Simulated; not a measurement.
Relaxation of trans-NiMe2(CO)2 (C₄H₆NiO₂) with RKS PBE0-D4/def2-SVP.

```sh
$ dft run in.yaml --threads 4 --pin off --events-out ev --progress --plain --max-ram 4787MiB
```

```yaml
crystal:
  periodic: [false, false, false]
  atoms:
    - {symbol: Ni, position_ang: [0.008400, 0.003340, -0.000370]}
    - {symbol: C, position_ang: [2.025060, -0.015350, 0.021430]}
    - {symbol: H, position_ang: [2.471130, 0.845930, 0.526790]}
    - {symbol: H, position_ang: [2.330260, 0.021990, -1.034830]}
    - {symbol: H, position_ang: [2.469240, -0.911650, 0.463160]}
    - {symbol: C, position_ang: [0.000020, 1.709350, 0.011460]}
    - {symbol: O, position_ang: [-0.023510, 2.844840, 0.028960]}
    - {symbol: C, position_ang: [-2.009330, 0.008650, -0.040220]}
    - {symbol: H, position_ang: [-2.343050, 0.007860, 1.007260]}
    - {symbol: H, position_ang: [-2.444720, -0.868990, -0.527020]}
    - {symbol: H, position_ang: [-2.440740, 0.889150, -0.524990]}
    - {symbol: C, position_ang: [-0.009130, -1.699820, 0.022230]}
    - {symbol: O, position_ang: [-0.033640, -2.835290, 0.046130]}
basis:
  gaussian: {orbitals: def2-SVP}
hamiltonian: {xc: pbe0, dispersion: d4}
scf: {lower_state_search: "off"}
output: {orbitals: {seedname: orbitals}}
relax: {f_tol: 0.02, max_steps: 100}
```

Hardware: 4 threads of Arm Neoverse N1 on a shared host. Wall time 19 s.

Positions (Å) and forces (eV/Å) at steps 1, 2, 3, 4 of 4:

```xyz
13
step=1 energy=-49355.3867 eV
Ni    0.008    0.003    0.000    0.052    0.005   -0.035
C     2.025   -0.015    0.021   -0.445    0.025   -0.140
H     2.471    0.846    0.527   -0.020    0.229    0.117
H     2.330    0.022   -1.035    0.016    0.006   -0.132
H     2.469   -0.912    0.463   -0.031   -0.239    0.103
C     0.000    1.709    0.011   -0.026    1.462    0.022
O    -0.024    2.845    0.029    0.019    0.162   -0.006
C    -2.009    0.009   -0.040    0.425   -0.002    0.107
H    -2.343    0.008    1.007   -0.010    0.001    0.149
H    -2.445   -0.869   -0.527    0.022   -0.225   -0.104
H    -2.441    0.889   -0.525    0.019    0.230   -0.105
C    -0.009   -1.700    0.022   -0.040   -1.491    0.030
O    -0.034   -2.835    0.046    0.019   -0.163   -0.004
13
step=2 energy=-49355.4755 eV
Ni    0.008    0.002   -0.002    0.021    0.012   -0.027
C     2.000   -0.013    0.010   -0.203    0.004    0.002
H     2.423    0.857    0.532    0.036    0.015    0.009
H     2.321    0.024   -1.045    0.020    0.000   -0.006
H     2.418   -0.921    0.467    0.039   -0.011    0.004
C     0.001    1.735    0.010   -0.023    0.931    0.015
O    -0.019    2.871    0.027    0.021   -0.069   -0.008
C    -1.987    0.009   -0.030    0.200    0.001    0.002
H    -2.326    0.008    1.019   -0.023    0.001    0.017
H    -2.402   -0.879   -0.528   -0.036   -0.016   -0.010
H    -2.398    0.899   -0.526   -0.037    0.017   -0.009
C    -0.009   -1.728    0.021   -0.034   -0.956    0.019
O    -0.030   -2.865    0.044    0.020    0.071   -0.008
13
step=3 energy=-49355.5084 eV
Ni    0.006    0.000   -0.003    0.004    0.005    0.001
C     1.991   -0.012    0.012   -0.063    0.003    0.019
H     2.416    0.859    0.534    0.018   -0.017   -0.008
H     2.318    0.027   -1.042    0.012    0.001    0.000
H     2.417   -0.918    0.468    0.011    0.017   -0.007
C     0.004    1.764    0.007   -0.021    0.204    0.006
O    -0.011    2.900    0.022    0.018   -0.087   -0.007
C    -1.981    0.009   -0.029    0.064    0.002   -0.017
H    -2.323    0.009    1.020   -0.009    0.000    0.000
H    -2.403   -0.878   -0.526   -0.016    0.016    0.006
H    -2.397    0.900   -0.523   -0.016   -0.016    0.006
C    -0.010   -1.762    0.019   -0.015   -0.214    0.008
O    -0.028   -2.898    0.041    0.014    0.087   -0.007
13
step=4 energy=-49355.5097 eV
Ni    0.005    0.000   -0.003    0.001    0.004    0.001
C     1.988   -0.011    0.013   -0.015    0.000    0.006
H     2.418    0.857    0.536    0.004   -0.001    0.000
H     2.317    0.029   -1.040    0.004    0.000   -0.003
H     2.416   -0.917    0.467    0.006    0.002   -0.001
C     0.004    1.769    0.006   -0.015    0.000    0.004
O    -0.008    2.905    0.019    0.013   -0.002   -0.005
C    -1.979    0.009   -0.029    0.017    0.001   -0.005
H    -2.322    0.009    1.020   -0.004    0.000    0.004
H    -2.407   -0.876   -0.525   -0.004    0.001    0.001
H    -2.400    0.899   -0.522   -0.005   -0.001    0.001
C    -0.009   -1.769    0.019   -0.013   -0.007    0.004
O    -0.024   -2.904    0.039    0.011    0.004   -0.005
```
